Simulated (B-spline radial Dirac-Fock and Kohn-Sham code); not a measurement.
## Form factor and incoherent scattering function of Ac⁸¹⁺

System: actinium as Ac⁸¹⁺ in the configuration 1s2 2s2 2p4.

The computed values come from a radial B-spline solver: Dirac-Fock orbitals of the configuration average with a finite nucleus. f₀ is the Fourier transform of the spherical electron density, S the Waller-Hartree incoherent function, and s = sin θ/λ.

```
s (Å⁻¹)     f₀      S
      0  8.000  0.000
   0.06  7.999  0.001
   0.07  7.999  0.001
   0.09  7.999  0.002
   0.12  7.998  0.003
   0.14  7.997  0.004
   0.18  7.995  0.007
   0.23  7.991  0.011
   0.28  7.987  0.017
   0.35  7.980  0.026
   0.44  7.968  0.041
   0.55  7.950  0.065
   0.69  7.921  0.101
   0.86  7.878  0.157
   1.08  7.808  0.245
   1.34  7.708  0.372
   1.68  7.548  0.573
    2.1  7.310  0.867
   2.62  6.963  1.286
   3.28  6.462  1.874
    4.1  5.787  2.631
   5.12  4.938  3.525
    6.4  3.968  4.469
```

f₀ starts at the number of electrons, 8, and has fallen to half at s ≈ 6.36 Å⁻¹. The sum of ⟨r²⟩ over the electrons is 0.02267 bohr².
